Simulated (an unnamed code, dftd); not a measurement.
Species: C2HO, charge 0, doublet. C2HO (SMILES C#C[O], doublet).
B3LYP-D3(BJ)/def2-TZVP minimum from the unnamed code:
```
C
O 1 1.1710
C 1 1.2878 2 170.77
H 3 1.0711 1 137.10 2 180.00
```
Charge 0, spin multiplicity 2.

Property: enthalpy of formation at 298 K (by atomisation, with harmonic B3LYP-D3(BJ) thermal terms and the atoms' measured values of the G2/97 table; no spin-orbit terms), in kJ/mol. Radicals and triplets start from unrestricted determinants; spin-orbit coupling is neglected. Correlated methods leave the cores frozen. Rows without X2C or -DK are non-relativistic. CBS(X,Y): correlation extrapolated as X^-3, Hartree-Fock from the larger set. A bracket is a step between two methods taken in the basis named. The functionals are non-relativistic, so their misses hold any scalar relativity. Double hybrids freeze cores in their MP2 part. '+ core + X2C': CCSD(T) terms for core correlation (cc-pwCVTZ) and scalar relativity (cc-pVTZ-DK). Where a partner has so few electrons that a lower coupled-cluster level is exact, that level stands in. The UHF reference of C2HO (C#C[O], doublet) is spin-contaminated (<S^2> up to 0.07 over the pure value in the sets run).

Measured: 42.5 kcal/mol, 178.0 kJ/mol (Active Thermochemical Tables 1.112 (ions: stationary electron), as tabulated in the package chemicals); atomic spin-orbit terms, which the calculations lack, would raise the computed values.

| level | program | enthalpy of formation at 298 K (kJ/mol) | error against that value |
|---|---|---|---|
| B2GP-PLYP-D3(BJ)/def2-TZVPD | unnamed code + dftd3 | 189.2 | 11.2 |
| MP2/aug-cc-pVDZ | unnamed code | 260.9 | 82.9 |
| MP2/cc-pVTZ | unnamed code | 175.6 | -2.4 |
| CCSD/cc-pVQZ | unnamed code | 260.9 | 82.9 |
| CCSDT(Q)/aug-cc-pVDZ | unnamed code | 329.9 | 151.9 |
| CCSDT(Q)/cc-pVDZ | unnamed code | 334.3 | 156.3 |
| CCSD(T)/CBS(cc-pVTZ,cc-pVQZ) + [CCSDT(Q) - CCSD(T)]/cc-pVDZ + core + X2C | unnamed code | 173.4 | -4.6 |
| CCSD(T)/CBS(cc-pVTZ,cc-pVQZ) + [CCSDT(Q) - CCSD(T)]/cc-pVTZ + core + X2C | unnamed code | 175.5 | -2.5 |
